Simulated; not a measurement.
`B[SiH2][B](O)[AlH2]` + `F/C=C\S` → `F/C=C/[S][AlH2]` + `B[SiH2]BO`  (cleavage of the Al–B bond)

Gas-phase electronic energies from the program, PBE0-D4/def2-TZVP geometries. CCSD(T)/CBS adds triple-zeta CCSD(T) − MP2 to the extrapolated MP2 energy (def2 sets, frozen cores). Double bonds are as drawn, so ΔE can hold a change between cis and trans. DFT in def2-TZVPP. Each species was taken in one conformer, which may not be the lowest.

Q: Is it downhill or uphill in electronic energy at CCSD(T)/CBS, and by how much? (Best estimate.)

A: the program gave: Downhill: ΔE = -1.56 eV.

Q: What do these levels give: PBE-D4, PBE0-D4, ωB97X-V, ωB97M-V, PBE, PBE0, HF/def2-TZVPP, CCSD(T)/def2-TZVPP, MP2/def2-QZVPP, SCS-MP2/def2-QZVPP, HF/CBS(def2), CCSD/CBS(def2)? (Estimate.)

A: the program gave: PBE-D4 -1.26, PBE0-D4 -1.42, ωB97X-V -1.59, ωB97M-V -1.59, PBE -1.26, PBE0 -1.43, HF/def2-TZVPP -1.77, CCSD(T)/def2-TZVPP -1.55, MP2/def2-QZVPP -1.73, SCS-MP2/def2-QZVPP -1.71, HF/CBS(def2) -1.76, CCSD/CBS(def2) -1.58 eV.

Largest T1 diagnostic among the species: 0.020, so the coupled-cluster value is less sure than usual.

In def2-TZVPP, CCSD(T) changes the Hartree–Fock value by +0.22 eV (the triples alone add +0.03 eV) and MP2 changes it by +0.04 eV. From PBE to PBE0 (25 % exact exchange), in def2-TZVPP and without D4, ΔE moves by −0.16 eV.

Wall-clock times of runs on species here (7 to 12 atoms): PBE-D4/def2-TZVPP single point (4 runs), 1.8 to 2.4 s each on 2 to 4 threads; PBE0-D4/def2-TZVP vibrational analysis (2 runs), 62 to 89 s each on 2 threads. They ran on various Arm Neoverse and Intel Xeon processors. The hosts were shared, so the times are rough. The program was a development build.
